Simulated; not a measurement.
# Reading a saddle point

A first-order saddle point of CH4NOSi, doublet, PBE0-D4/def2-TZVP, with one imaginary mode of 545i cm⁻¹:

```xyz
8
angstrom
H -0.2739 -1.0548 -0.7274
O 0.2234 -1.0874 0.1745
Si 0.8019 0.3294 0.8533
C -1.4357 -0.3909 -1.4511
N -2.2747 0.1309 -2.0544
H -0.2679 1.0421 1.5896
H 1.3975 1.2099 -0.1789
H 1.8295 -0.1792 1.7946
```

Program: an electronic-structure code. Basis: def2-TZVPP and def2-QZVPP. Cores are frozen in the correlated methods; orbitals are unrestricted. Extrapolation: Hartree–Fock as exp(−7.88 √X), correlation as X^−2.97.

Q: Which contacts change along the imaginary mode, and what lies on either side? (Judge from chemistry; the calculation decides.)

A: Computed: The step is SiH₄O ([OH][SiH3]) + CN → SiH₃O ([O][SiH3]) + HCN ([CH][N]), with the molecules in contact on both sides. Shortening one way: H1–C4; lengthening the same way: H1–O2.
```
 pair  one side (Å)  saddle (Å)  other side (Å)
H1–C4          2.50        1.52            1.08
H1–O2          0.96        1.03            2.09
```

Q: Which side is lower, and how far does the saddle lie above each? (To be estimated.)

A: The calculation gives: The side with H1–C4 short is lower by 9.14 kcal/mol; the saddle lies 19.14 kcal/mol above it and 10.00 kcal/mol above the other (CCSD(T) at an estimated basis limit (MP2 extrapolated from triple and quadruple zeta, plus CCSD(T) − MP2 in triple zeta); electronic energies).

T1 diagnostic: at most 0.051. ⟨S²⟩ of the unrestricted Hartree–Fock references: 0.76 to 1.10 (a pure state has 0.75). The T1 diagnostic is large here, which may signal multireference character or strong orbital relaxation, so CCSD(T) is less sure. The unrestricted reference is spin-contaminated, which hurts MP2 most.

Radical steps of this kind take place in plasma deposition and etching.

Labels in which every atom is bracketed show which atoms are joined, not bond orders.

For scale, one of the runs: CCSD(T)/def2-TZVPP, 191 basis functions, launched by `dft run in.yaml --threads 4 --pin off --events-out ev --progress --plain --max-ram 9574MiB`. The run took 3.9 min on 4 CPU threads of an Intel Xeon (shared host), with 5.5 GiB of host memory at its peak.
